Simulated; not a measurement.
Intended: CH2Cl (SMILES [CH2-]Cl), charge -1, singlet, geometry from GFN2-xTB (a gas-phase anion, which may not be bound at this level), MP2/def2-SVP.

The program was given this input:
Input:
```yaml
crystal:
  periodic: [false, false, false]
  atoms:
    - {symbol: C, position_ang: [0.00376299, 0.16217920, -1.24958859]}
    - {symbol: Cl, position_ang: [-0.00156201, 0.00018286, 0.61906895]}
    - {symbol: H, position_ang: [0.88406358, -0.49140260, -1.51109367]}
    - {symbol: H, position_ang: [-0.88008742, -0.48478128, -1.51554685]}
basis:
  gaussian:
  orbitals: def2-SVP
total_charge: -1
magnetization: {spin_polarized: false}
correlation: {method: mp2}
```

The log (banner, timings and long lists left out):

```
Error: YAML parse error: error: line 9 column 11: `gaussian:` is empty; name the basis at `orbitals`, or remove the key
  --> <input>:9:11
   |
 7 |     - {symbol: H, position_ang: [-0.88008742, -0.48478128, -1.51554685]}
 8 | basis:
 9 |   gaussian:
   |           ^ `gaussian:` is empty; name the basis at `orbitals`, or remove the key
10 |   orbitals: def2-SVP
11 | total_charge: -1
   |
```

Task: Find the mistake and give the fix.

Result: The block under gaussian lost its indent. The program stops before any SCF cycle: `Error: YAML parse error: error: line 9 column 11: 'gaussian:' is empty; name the basis at 'orbitals', or remove the key`. Mend: indent orbitals under gaussian.
```diff
   gaussian:
-  orbitals: def2-SVP
+    orbitals: def2-SVP
 total_charge: -1
```
The mended run converges to -498.54028 Eh.
